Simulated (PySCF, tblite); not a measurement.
Compound: C4F2O2.
SMILES with atom numbers: `[O:1]=[C:2]([F:3])[C:4]#[C:5][C:6](=[O:7])[F:8]`

The geometry is computed with GFN2-xTB (gas phase).

List the bond lengths and angles at this level.

```
        bond  length (bohr)
O1=C2, C6=O7          2.224
C2–F3, C6–F8          2.554
C2–C4, C5–C6          2.718
       C4≡C5          2.280
```

Bonds in one row agree within 0.02 bohr and their mean is given. A selection of angles:
```
   angle  degrees
O1–C2–F3    121.6
O1–C2–C4    128.2
F3–C2–C4    110.2
C2–C4–C5    179.0
```

The 3 C–C bonds span 1.206 Å (C4≡C5, drawn triple) to 1.438 Å (C5–C6, drawn single), a spread of 0.232 Å.

Point group: C2 (tolerance 0.08 Å). Its GFN2-xTB frequencies are all real (lowest 27 cm⁻¹). 3 starts were optimised and ended at 0.00, 0.00 and 0.58 kcal/mol (GFN2-xTB); the lowest of these is shown.

---

Cl3Si(SH), Cl3HSSi.
Bonds: S1–Si2, Si2–Cl3, Si2–Cl4, Si2–Cl5. Hydrogens: H6 on S1.

Structure optimised with GFN2-xTB, isolated species.

(1) List the bond lengths, angles and torsions at this level.

## Answers

(1) 
```
            bond  length (Å)
          S1–Si2       2.160
Si2–Cl3, Si2–Cl5       2.020
         Si2–Cl4       2.006
           S1–H6       1.327
```

Bonds in one row agree within 0.01 Å and their mean is given. A selection of angles:
```
      angle  degrees
  Si2–S1–H6     96.2
 S1–Si2–Cl3    110.0
 S1–Si2–Cl4    106.8
Cl3–Si2–Cl4    110.8
Cl3–Si2–Cl5    108.5
```

Torsions: H6–S1–Si2–Cl3 59° (synclinal).

Si2 (chlorine-bound silicon) is tetrahedral (angles from 106.8° to 110.8°). S1 (sulfur bonded to Si and H) is bent (angle 96.2°).

Point group: Cs (every atom within 0.08 Å of its image). Stationary, but not proved a minimum.

These are computed values.

---

Hg(CN)2, C₂HgN₂ (singlet state).
Bonds: Hg1–C2, Hg1–C4, C2–N3, C4–N5.

Method: PBE0-D3(BJ)/def2-SVP geometry optimisation, gas phase, def2 core potentials past Kr in PySCF 2.14.0.

Q: List the bond lengths and angles at this level.

A: 
| bond | length (Å) |
| --- | --- |
| Hg1–C2, Hg1–C4 | 2.016 |
| C2–N3, C4–N5 | 1.160 |

Bonds in one row agree within 0.01 Å and their mean is given. A selection of angles:
| angle | degrees |
| --- | --- |
| C2–Hg1–C4 | 179.9 |
| Hg1–C2–N3 | 179.6 |

Hg1 (mercury bonded to 2 C) is linear (angle 179.9°).

Point group: D∞h (every atom within 0.08 Å of its image). Not checked by PBE0-D3(BJ)/def2-SVP frequencies.

Cost: of two of the runs behind this (PySCF; inputs of 5 to 6 atoms), the shorter took 11 s of wall time and the longer 20 s, on one thread (processor not recorded). For example: PBE0-D3(BJ)/def2-SVP geometry optimisation, 20 s.
